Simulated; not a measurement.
Isolated molecules relaxed with PBE0-D4/def2-TZVP; ΔE leaves out vibrations. CBS: MP2 limit from def2 TZ/QZ plus the TZ coupled-cluster correction, frozen cores. Functionals use def2-TZVPP. B3LYP here is the variant with VWN-RPA as its local correlation; programs differ in this. One conformer a species, not always the lowest.

`CO[Si](O)(Cl)Cl` + `CC[SiH2]O` → `O[SiH2][Si](O)(Cl)Cl` + `CCOC`  (formal exchange of groups at the Si–O bond)

```
         level  ΔE (kcal/mol)
         B3LYP           40.9
CCSD/CBS(def2)           44.8
```

What does CCSD(T)/CBS give? (An estimate is asked.)

The program gave: +44.3 kcal/mol. The listed levels differ from it by -3.4, 0.5 kcal/mol.

Largest T1 diagnostic among the species: 0.011.

The D4 term adds +0.7 kcal/mol with B3LYP and +0.3 kcal/mol with PBE0; it sums over pairs of atoms, weighted by their polarisabilities, and B3LYP, whose exchange is more repulsive, gets the larger term. From PBE to PBE0 (25 % exact exchange), in def2-TZVPP and without D4, ΔE moves by +2.9 kcal/mol.

CCSD(T)/CBS has its own doubt, a few kJ/mol and more with outer-core shells, so smaller differences from it don't rank the levels.

Wall times of runs on species here: PBE0-D4/def2-TZVP vibrational analysis (2 runs), 65 s to 5.2 min each. They ran on 2 to 4 threads of Intel Xeon Platinum 8581C (where recorded). Some shared hosts; development build.
